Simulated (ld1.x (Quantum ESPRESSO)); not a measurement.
Building the PAW potential for gadolinium (Gd) (PBEsol, fully relativistic).

Gd, PAW, made with ld1.x (Quantum ESPRESSO) 7.5 (PBEsol, fully relativistic). Core [Kr] 4d10, reference 4f7 5s2 5p6 5d1 6s1 6p1. Waves: 5s (bound): rcut 1.85, rcutus 2.25 bohr; 6s (bound): rcut 1.85, rcutus 2.25 bohr; 5p (bound): rcut 2.30, rcutus 2.45 bohr; 6p (bound): rcut 2.30, rcutus 2.45 bohr; 5d (bound): rcut 2.95, rcutus 3.60 bohr; 5d channel at 3.65 Ry: rcut 2.95, rcutus 3.60 bohr; 4f (bound): rcut 1.00, rcutus 1.35 bohr; 4f channel at 4.45 Ry: rcut 1.00, rcutus 1.35 bohr. Local part: all-electron potential smoothed inside 1.50 bohr (lloc = -1). Core correction: Bessel-smoothed model core inside 0.65 bohr. Augmentation charge: PSQ, inside the norm-conserving radii.

Open shells are filled in proportion to 2j + 1 (rel_dist='average').

All-electron outer shells of the reference configuration (PBEsol, scalar-relativistic, ld1.x):

```
shell  level (eV)  outermost node (bohr)  outermost maximum (bohr)
   4p     -277.38                   0.29                      0.54
   4d     -148.90                   0.27                      0.56
   5s      -51.08                   0.65                      1.20
   5p      -28.57                   0.70                      1.35
   4f      -10.03                      –                      0.56
   6s       -4.88                   1.60                      3.33
   5d       -3.57                   0.79                      1.95
   6p       -1.92                   1.92                      4.50
```

**Question.** Does this generation succeed?

**Answer.** No. ld1.x (Quantum ESPRESSO) 7.5 stopped with "find_q: problem finding q": no Bessel wave vectors were found for the pseudised augmentation function at its matching radius.

The run behind this lasted 0.81 s of wall time on one thread (processor not recorded).
